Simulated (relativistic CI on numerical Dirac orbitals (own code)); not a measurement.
**Level scheme of Rg76+**

Calculated at this level of theory: Dirac-Coulomb-Breit CI, orbitals from a KLI potential per configuration, model QED, unscaled Slater integrals (own radial code, finite nucleus).

CI space (outside the closed core [Ar] 3d10): 4s²4p⁵, 4s²4p⁴4d, 4s4p⁶, 4s²4p⁴4f, 4s4p⁵4d, 4s4p⁵4f, 4s²4p³4d4f, 4s4p⁴4d², 4p⁶4d, 4p⁶4f, 4s²4p⁴5s, 4s4p⁴4f², 4s²4p³4f5s, 4p⁵4d4f, 4s²4p⁴5p, 4s4p⁴4d5s, 4p⁶5s, 4s²4p⁴5d, 4s4p⁵5s, 4s²4p⁴5f, 4s²4p⁴5g, 4s4p⁵5p, 4s²4p⁴6s, 4p⁵4f5s, 4s4p⁵5d, 4s²4p⁴6p, 4s4p⁴5s², 4s²4p³4d², 4s²4p²4d³, 4s²4p²4d²4f, 4s4p³4d³, 4s4p³4d²4f, 4s²4p²4d²5s, 4p⁵4d², 4p⁴4d³, 4p⁴4d²4f, 4p⁴4d²5s, 4s²4p³5s², 4s²4p²4d5s², 4s²4p²4f5s², 4s4p³4d5s², 4s4p³4f5s², 4p⁵4d5s, 4p⁴4d4f5s, 4p⁴4d5s². Double excitations out of closed p, d and f shells are left out; levels of such configurations are missing from the list, as are those of other unlisted configurations, and high levels can miss mixing partners. These lack a partner that the ground configuration has and come out too high: 4s²4p⁴5p, 4s²4p⁴5d, 4s4p⁵5s, 4s²4p⁴5f, 4s²4p⁴5g.

The lowest level is 4s²4p⁵ ²P°3/2, with 100 % of that term; Hund's rules for 4s²4p⁵ give ²P° with J = 3/2, in agreement.

| No. | Configuration | Term | J | E (Ry) | % | Next component (%) | jj configuration (%) |
| --- | --- | --- | --- | --- | --- | --- | --- |
| 1 | 4s²4p⁵ | ²P° | 3/2 | 0.0000 | 100 |  | 4p3/2^3 (100) |
| 2 | 4s²4p⁴4d | ²D | 3/2 | 21.2745 | 34 | 33 ⁴D | 4p3/2^2 4d3/2 (100) |
| 3 | 4s²4p⁴4d | ⁴D | 5/2 | 21.7610 | 32 | 28 ²F | 4p3/2^2 4d3/2 (99) |
| 4 | 4s²4p⁴4d | ⁴P | 1/2 | 21.7866 | 53 | 25 ²P | 4p3/2^2 4d3/2 (99) |
| 5 | 4s²4p⁴4d | ²F | 7/2 | 21.8847 | 38 | 29 ²G | 4p3/2^2 4d3/2 (100) |
| 6 | 4s²4p⁴4d | ²D | 3/2 | 23.0552 | 66 | 18 ⁴F | 4p3/2^2 4d3/2 (99) |
| 7 | 4s²4p⁴4d | ²F | 7/2 | 33.0820 | 49 | 41 ⁴D | 4p3/2^2 4d5/2 (100) |
| 8 | 4s²4p⁴4d | ⁴F | 9/2 | 33.1942 | 67 | 33 ²G | 4p3/2^2 4d5/2 (100) |
| 9 | 4s²4p⁴4d | ²P | 1/2 | 33.8428 | 63 | 21 ²S | 4p3/2^2 4d5/2 (99) |
| 10 | 4s²4p⁴4d | ²D | 5/2 | 34.9242 | 57 | 20 ⁴P | 4p3/2^2 4d5/2 (100) |
| 11 | 4s²4p⁴4d | ²P | 3/2 | 35.6723 | 45 | 33 ²D | 4p3/2^2 4d5/2 (99) |
| 12 | 4s²4p⁴4d | ²D | 5/2 | 36.1174 | 63 | 18 ⁴D | 4p3/2^2 4d5/2 (99) |
| 13 | 4s²4p³4d² | ⁴F° | 3/2 | 43.4301 | 27 | 25 ²D° | 4p3/2 4d3/2^2 (100) |
| 14 | 4s²4p³4d² | ²F° | 5/2 | 43.9312 | 24 | 23 ⁴F° | 4p3/2 4d3/2^2 (99) |
| 15 | 4s²4p³4d² | ⁴D° | 1/2 | 43.9390 | 48 | 28 ²P° | 4p3/2 4d3/2^2 (99) |
| 16 | 4s²4p³4d² | ²G° | 7/2 | 44.0081 | 26 | 21 ²F° | 4p3/2 4d3/2^2 (99) |
| 17 | 4s²4p³4d² | ²P° | 3/2 | 45.2999 | 24 | 20 ²D° | 4p3/2 4d3/2^2 (99) |
| 18 | 4s²4p³4d² | ⁴G° | 9/2 | 55.1033 | 32 | 17 ²G° | 4p3/2 4d3/2 4d5/2 (99) |
| 19 | 4s²4p³4d² | ²F° | 7/2 | 55.3223 | 22 | 19 ⁴F° | 4p3/2 4d3/2 4d5/2 (97) |
| 20 | 4s²4p³4d² | ⁴D° | 5/2 | 55.9112 | 26 | 21 ⁴P° | 4p3/2 4d3/2 4d5/2 (98) |
| 21 | 4s²4p³4d² | ²F° | 5/2 | 55.9903 | 24 | 15 ⁴D° | 4p3/2 4d3/2 4d5/2 (90) |
| 22 | 4s²4p³4d² | ⁴D° | 3/2 | 56.0527 | 32 | 18 ²D° | 4p3/2 4d3/2 4d5/2 (94) |
| 23 | 4s²4p³4d² | ⁴P° | 1/2 | 56.0626 | 39 | 21 ²S° | 4p3/2 4d3/2 4d5/2 (96) |
| 24 | 4s²4p³4d² | ²H° | 11/2 | 56.1140 | 42 | 31 ⁴G° | 4p3/2 4d3/2 4d5/2 (99) |
| 25 | 4s²4p³4d² | ²F° | 7/2 | 56.2748 | 28 | 26 ²G° | 4p3/2 4d3/2 4d5/2 (87) |
| 26 | 4s²4p³4d² | ²G° | 9/2 | 56.5519 | 24 | 16 ²H° | 4p3/2 4d3/2 4d5/2 (63) |
| 27 | 4s²4p³4d² | ²G° | 7/2 | 57.0487 | 18 | 16 ⁴F° | 4p3/2 4d3/2 4d5/2 (87) |
| 28 | 4s²4p³4d² | ²F° | 5/2 | 57.3045 | 24 | 22 ²D° | 4p3/2 4d3/2 4d5/2 (91) |
| 29 | 4s²4p³4d² | ²P° | 3/2 | 57.6211 | 20 | 18 ⁴P° | 4p3/2 4d3/2 4d5/2 (94) |
| 30 | 4s²4p³4d² | ²F° | 5/2 | 57.7465 | 25 | 19 ²D° | 4p3/2 4d3/2 4d5/2 (82) |
| 31 | 4s²4p³4d² | ²D° | 3/2 | 58.0807 | 25 | 24 ⁴F° | 4p3/2 4d3/2 4d5/2 (92) |
| 32 | 4s²4p³4d² | ²P° | 1/2 | 58.2788 | 31 | 23 ⁴D° | 4p3/2 4d3/2 4d5/2 (67) |
| 33 | 4s²4p⁴4f | ²F° | 5/2 | 58.6220 | 39 | 34 ⁴F° | 4p3/2^2 4f5/2 (88) |
| 34 | 4s²4p⁴4f | ²D° | 3/2 | 58.8419 | 32 | 32 ⁴D° | 4p3/2^2 4f5/2 (83) |
| 35 | 4s²4p⁴4f | ⁴D° | 1/2 | 59.1524 | 42 | 21 ²P° | 4p3/2^2 4f5/2 (64) |
| 36 | 4s²4p⁴4f | ⁴F° | 7/2 | 59.5424 | 29 | 20 ²G° | 4p3/2^2 4f5/2 (70) |
| 37 | 4s²4p⁴4f | ²G° | 9/2 | 60.2540 | 23 | 19 ²H° | 4p3/2^2 4f5/2 (62) |
| 38 | 4s²4p⁴4f | ²F° | 5/2 | 60.8570 | 46 | 13 ⁴G° | 4p3/2^2 4f5/2 (72) |
| 39 | 4s²4p⁴4f | ⁴G° | 11/2 | 62.2376 | 64 | 32 ²H° | 4p3/2^2 4f7/2 (96) |
| 40 | 4s²4p⁴4f | ²G° | 9/2 | 62.2742 | 49 | 39 ⁴F° | 4p3/2^2 4f7/2 (98) |
| 41 | 4s²4p⁴4f | ²D° | 3/2 | 62.8722 | 51 | 30 ²P° | 4p3/2^2 4f7/2 (98) |
| 42 | 4s²4p⁴4f | ²F° | 7/2 | 62.9662 | 60 | 16 ⁴F° | 4p3/2^2 4f7/2 (90) |
| 43 | 4s²4p⁴4f | ²D° | 5/2 | 63.2821 | 45 | 27 ²F° | 4p3/2^2 4f7/2 (88) |
| 44 | 4s²4p⁴4f | ²F° | 7/2 | 63.9062 | 58 | 19 ⁴D° | 4p3/2^2 4f7/2 (97) |
| 45 | 4s²4p⁵ | ²P° | 1/2 | 65.2251 | 98 | 1 4s²4p⁴4f ⁴D° | 4p1/2 4p3/2^4 (98) |

Energies count from the lowest computed level; ° marks odd parity. Filled j subshells are mostly left out of the jj labels.

The mean weight of the leading LS term, summed over parents, in these 45 levels is 41 %, and that of the leading jj configuration (from the same eigenvectors) 92 %, so jj coupling describes them better and the LS labels are nominal.

At this charge energies of transitions that change n are usually good to better than 1 %, and those within a shell (Δn = 0) to a few per cent.

LS names give the leading component of a level, which can be under half, so a name can repeat, a term be missing and a line seem to break the LS rules.

The calculation behind this took 17 s (wall time) on one thread of Arm Neoverse V2. The host was shared with other jobs, which can slow a run.
